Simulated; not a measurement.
The input:
Input:
```yaml
crystal:
  periodic: [false, false, false]
  atoms:
    - {symbol: As, position_ang: [-0.00000000, -0.00000000, -1.09007048]}
    - {symbol: As, position_ang: [0.00000000, 0.00000000, 2.83418325]}
basis:
  gaussian:
    orbitals: def2-SVP
hamiltonian:
  xc: b3lyp
total_charge: 1
magnetization: {spin_polarized: true, initial_magnetization: 1}
scf: {lower_state_search: off}
```

Problem. The bond of this As2 cation is stretched to 1.8 times its usual length, and the search for a lower state is off. What does this run give for the total energy, <S^2>, number of basis functions?

Solution. The unrestricted run ended on a strongly spin-contaminated state, not a pure doublet. Its stability wasn't checked, so a lower state may exist.
```json
{
  "total_energy": "-4470.8262 Eh",
  "<S^2>": "2.739",
  "number_of_basis_functions": "64"
}
```
